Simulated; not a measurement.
Valence configurations of Fr I (all share [Rn]). Calculated with a radial shooting solver on a logarithmic mesh with Libxc functionals: scalar-relativistic Kohn-Sham, PBE, spin-polarised, spherical densities, point nucleus; open shells are filled with parallel spins first (spin-orbit coupling, left out, can overturn this in heavy ions). Energies are relative to 7s1; eigenvalues in eV for spin up.

valence      E (eV)  moment (Bohr magnetons)   e(6d)   e(7p)   e(7s)
7s1           0.000                        1       -       -  -2.356
7s0.5 7p0.5   0.820                        1       -  -1.074  -2.716
7p1           1.627                        1       -  -1.407       -
6d1           1.964                        1  -0.672       -       -

NIST lists [Rn] 7s1 as the ground configuration; this level of theory agrees among the configurations tried. The energies are those of spherical high-spin densities, not of single terms. No valid solution was reached for [Rn] 5f0.5 7s0.5; [Rn] 5f1.

Run times: 6 timed runs behind this (2 unconverged or failed) lasted 0.39 to 5.3 s of wall time each (median 0.53 s), on one thread (processor not recorded).
